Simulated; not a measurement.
The numbers below are computed, except where a source is named.
Exchange energies: the exact (Fock) value of the Kohn-Sham orbitals and density-functional approximations, in hartree. Species: Tb4+ [Xe] 4f7; Yb+ [Xe] 4f14 6s1. Code: a radial shooting solver on a logarithmic mesh with Libxc functionals. Model: non-relativistic Kohn-Sham, PBE, spin-polarised, spherical densities, point nucleus. Every spin shell is full or empty, so the densities are truly spherical. Functionals are evaluated on that one density, not self-consistently.

| functional | Tb4+ | Yb+ |
|---|---|---|
| exact | -241.386 | -275.707 |
| LDA | -231.23 | -265.24 |
| B88 | -241.70 | -276.65 |
| PBE | -240.66 | -275.49 |
| PW91 | -241.63 | -276.59 |
| OPTX | -245.41 | -281.21 |
| WC | -239.82 | -274.62 |
| SOGGA | -236.69 | -271.17 |
| B86b | -241.58 | -276.50 |
| APBE | -242.24 | -277.22 |
| TPSS | -240.68 | -275.35 |
| r2SCAN | -241.17 | -275.84 |
| MS2 | -240.01 | -274.59 |
| Tao-Mo | -239.56 | -274.12 |
| TASK | -236.62 | -270.81 |

Of two timed runs behind this, the shorter took 0.18 s of wall time and the longer 0.22 s, on one thread (processor not recorded).
